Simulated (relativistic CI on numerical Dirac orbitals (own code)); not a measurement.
# One change at a time: Mt90+

Base calculation: Dirac-Coulomb-Breit CI, separate exchange-only KLI orbitals for each configuration, model QED, unscaled Slater integrals.

Configuration list (outside the closed core [Ne]): 3s²3p⁶3d, 3s²3p⁵3d², 3s3p⁶3d², 3s²3p⁶4s, 3s²3p⁶4p, 3s²3p⁶4d, 3s²3p⁵3d4s, 3s²3p⁶4f, 3s²3p⁵3d4p, 3p⁶3d³, 3p⁵3d⁴, 3p⁵3d³4s. Double excitations out of closed p, d and f shells are left out; levels of such configurations are missing from the list, as are those of other unlisted configurations, and high levels can miss mixing partners. These lack a partner that the ground configuration has and come out too high: 3s²3p⁵3d4p.

Variants: (1) valence Slater integrals scaled by 0.9; (2) configuration mixing switched off. Shifts of the energy above 3s²3p⁶3d ²D3/2, in eV, for the lowest level and the first level of each name with at least 55 % of one term (blank where a level changes its place among those of its configuration and J or its character, or is not in the variant):

```
            Level     Base   Δ(1)   Δ(2)
   3s²3p⁶3d ²D3/2     0.00   0.00   0.00
 3s²3p⁵3d² ⁴D°1/2   435.42  +3.40  -1.02
   3s²3p⁶3d ²D5/2   462.98   0.00  -0.09
 3s²3p⁵3d² ⁴G°9/2   882.10  +3.29  -1.02
3s²3p⁵3d² ²H°11/2   898.27  +1.30  -1.02
 3s²3p⁵3d² ²G°9/2   928.63  -1.40  -1.02
 3s²3p⁵3d² ²F°5/2   970.39  -5.39  -0.73
 3s²3p⁵3d² ²P°1/2   979.51  -6.21  -1.02
3s²3p⁵3d² ⁴G°11/2  1342.36  +2.47  -1.02
   3s3p⁶3d² ⁴F3/2  3333.51  +2.11  -1.14
 3s²3p⁵3d² ²H°9/2  3391.05  +0.36  -1.02
   3s3p⁶3d² ⁴F7/2  3790.19  +2.45  -1.12
   3s3p⁶3d² ⁴P3/2  3808.01  +0.97  -1.14
   3s3p⁶3d² ²G9/2  3816.29  -0.49  -1.05
   3s3p⁶3d² ²F5/2  3823.78  -0.90  -1.05
   3s3p⁶3d² ²G7/2  3832.01  -1.89  -1.03
   3s3p⁶3d² ²P1/2  3848.16  -2.94  -0.63
   3s3p⁶3d² ⁴F9/2  4252.72  +2.21  -1.11
```

At this charge energies of transitions that change n are usually good to better than 1 %, and those within a shell (Δn = 0) to a few per cent.

Ionisation energy from the two ground configurations alone: base 13898.4 eV. The NIST ASD value (theoretical) is 13900 eV.

LS names give the leading component of a level, which can be under half, so a name can repeat, a term be missing and a line seem to break the LS rules.

Timing: 3 timed runs behind this took 0.39 to 0.43 s of wall time each, on one thread of Intel Xeon 6975P-C (Granite Rapids). The hosts were shared, so the times are rough.
